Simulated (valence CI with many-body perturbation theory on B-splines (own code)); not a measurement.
Level structure of Pa⁸⁺

Method: configuration interaction combined with many-body perturbation theory (CI+MBPT): five valence electrons over a frozen Dirac-Fock core [Xe] 4f14 5d10, radial functions for each j: 7 s, 7 p, 7 d, 7 f, 4 g, 2 h, with the one-electron correlation potential Σ1 (screened to all orders), the two-electron term Σ2, the three-electron term Σ3, Breit, model QED; selected single and double excitations, second order for the rest, scaled by the run's own slope (own B-spline code, finite nucleus).

No measured spectrum was set against this ion. As an estimate, levels hold to about 250 cm⁻¹ or 0.2 % of their energy and the worst to 1 %, as in measured heavy ions of charge 2 to 7; those with d or f electrons hold less well. Among the levels kept, up to 1400 cm⁻¹ of a level comes from second order outside the variational space, and about a tenth of that is noise between levels of different J, which matters for small intervals.

Levels 1 to 38 of 38, with energies above the lowest level, (6s^2 6p1/2^2 6p3/2) J=3/2. "Leading %" is the weight of the configuration and term that name the level; weights of strongly mixed levels are sums over their largest components and can fall short. In the jj column 3d3/2^4 stands for four electrons in 3d with j = 3/2. Lifetimes count E1, E2, E3, M1 and M2 decay at the calculated energies, and are blank where another channel may lead or the interval is too uncertain; long ones can be off by a factor of two.

```tsv
No.	Configuration	Term	J	E (eV)	Leading %	Lifetime	g	Leading jj
1	6s²6p³	²P°	3/2	0.000	42		1.404	6s^2 6p1/2^2 6p3/2 (97 %)
2	6s²6p³	⁴S°	3/2	9.808	51	98.6 μs	1.433	6s^2 6p1/2 6p3/2^2 (96 %)
3	6s²6p³	²D°	5/2	10.357	51	985 μs	1.057	6s^2 6p1/2 6p3/2^2 (51 %)
4	6s²6p³	²D°	5/2	11.668	44	491 μs	0.978	5f5/2 6s^2 6p1/2^2 (52 %)
5	5f6s²6p²	²F°	7/2	12.361	28	1.23 ms	1.148	5f7/2 6s^2 6p1/2^2 (96 %)
6	6s²6p³	²P°	1/2	12.658	96	110 μs	0.664	6s^2 6p1/2 6p3/2^2 (96 %)
7	5f6s²6p²	²G°	7/2	20.498	51	332 μs	0.940	5f5/2 6s^2 6p1/2 6p3/2 (95 %)
8	5f6s²6p²	⁴G°	5/2	20.692	43	96.5 μs	0.921	5f5/2 6s^2 6p1/2 6p3/2 (95 %)
9	5f6s²6p²	⁴F°	3/2	21.174	52	85.3 μs	0.720	5f5/2 6s^2 6p1/2 6p3/2 (90 %)
10	5f6s²6p²	⁴G°	9/2	21.548	60	408 μs	1.104	5f5/2 6s^2 6p1/2 6p3/2 (55 %)
11	5f6s²6p²	⁴D°	7/2	21.597	49	95.4 μs	1.201	5f7/2 6s^2 6p1/2 6p3/2 (69 %)
12	5f6s²6p²	⁴F°	9/2	21.919	48	242 μs	1.212	5f7/2 6s^2 6p1/2 6p3/2 (80 %)
13	5f6s²6p²	²D°	3/2	21.975	25	58.6 μs	0.996	5f5/2 6s^2 6p1/2 6p3/2 (57 %)
14	5f6s²6p²	²D°	5/2	22.111	35	187 μs	1.124	5f7/2 6s^2 6p1/2 6p3/2 (84 %)
15	5f6s²6p²	²F°	5/2	22.390	41	63.9 μs	1.096	5f5/2 6s^2 6p1/2 6p3/2 (84 %)
16	5f6s²6p²	²F°	7/2	22.738	47	204 μs	1.129	5f7/2 6s^2 6p1/2 6p3/2 (78 %)
17	5f6s²6p²	²H°	11/2	22.892	53	2.26 ms	1.173	5f7/2 6s^2 6p1/2 6p3/2 (96 %)
18	5f6s²6p²	⁴D°	1/2	23.208	50	41.8 μs	0.323	5f5/2 6s^2 6p1/2 6p3/2 (92 %)
19	5f6s²6p²	²F°	7/2	23.311	50	66.6 μs	1.061	5f5/2 6s^2 6p1/2 6p3/2 (52 %)
20	5f6s²6p²	²G°	9/2	23.453	57	549 μs	1.056	5f7/2 6s^2 6p1/2 6p3/2 (73 %)
21	5f6s²6p²	⁴D°	3/2	23.628	30	51.0 μs	1.215	6s^2 6p3/2^3 (36 %)
22	5f6s²6p²	²F°	5/2	24.253	53	198 μs	0.972	5f7/2 6s^2 6p1/2 6p3/2 (95 %)
23	5f6s²6p²	²D°	3/2	24.342	55	99.2 μs	0.954	5f7/2 6s^2 6p1/2 6p3/2 (67 %)
24	6s²6p²6d	⁴F	3/2	27.242	35	463 ps	0.806	6s^2 6p1/2^2 6d3/2 (91 %)
25	6s6p⁴	⁴P	5/2	28.352	49	559 ps	1.434	6s 6p1/2^2 6p3/2^2 (62 %)
26	6s6p⁴	⁴P	5/2	30.740	22	52.1 ps	1.265	6s^2 6p1/2^2 6d5/2 (61 %)
27	5f²6s²6p	⁴I°	9/2	32.237	55	209 μs	0.832	5f5/2^2 6s^2 6p1/2 (87 %)
28	6s6p⁴	²S	1/2	32.268	47	175 ps	2.210	6s 6p1/2^2 6p3/2^2 (84 %)
29	5f6s²6p²	²F°	5/2	32.316	32	37.9 μs	0.973	5f5/2 6s^2 6p3/2^2 (87 %)
30	6s6p⁴	²D	3/2	32.399	30	64.2 ps	1.165	6s 6p1/2^2 6p3/2^2 (74 %)
31	5f6s²6p²	⁴F°	7/2	32.405	27	35.4 μs	1.120	5f5/2 6s^2 6p3/2^2 (64 %)
32	5f6s²6p²	²D°	3/2	32.480	42	24.4 μs	0.794	5f5/2 6s^2 6p3/2^2 (74 %)
33	5f6s²6p²	⁴F°	9/2	32.826	41	71.8 μs	1.207	5f7/2 6s^2 6p3/2^2 (83 %)
34	5f6s²6p²	⁴G°	11/2	33.100	47	80.5 μs	1.175	5f7/2 6s^2 6p3/2^2 (81 %)
35	5f6s²6p²	⁴D°	1/2	33.352	46	23.0 μs	0.349	5f5/2 6s^2 6p3/2^2 (88 %)
36	5f6s²6p²	²G°	9/2	33.394	38	44.0 μs	1.014	5f5/2 6s^2 6p3/2^2 (82 %)
37	5f²6s²6p	⁴G°	5/2	33.518	61	31.6 μs	0.703	5f5/2^2 6s^2 6p1/2 (66 %)
38	5f²6s²6p	⁴I°	11/2	33.632	50	512 μs	1.018	5f5/2 5f7/2 6s^2 6p1/2 (90 %)
```

Where two levels of one J and parity lie close, their mixing, g and order are uncertain.

The ionisation energy to 6s²6p² ³P0 of the next ion comes out as 113.01 eV (NIST: 111 ± 2.2 eV (theoretical)). All 38 levels together are meant to be complete up to 33.696 eV.

Cost: a run of the calculation behind this took 8 min of wall time on one thread of Arm Neoverse N1. The host was shared with other jobs, which can slow a run.
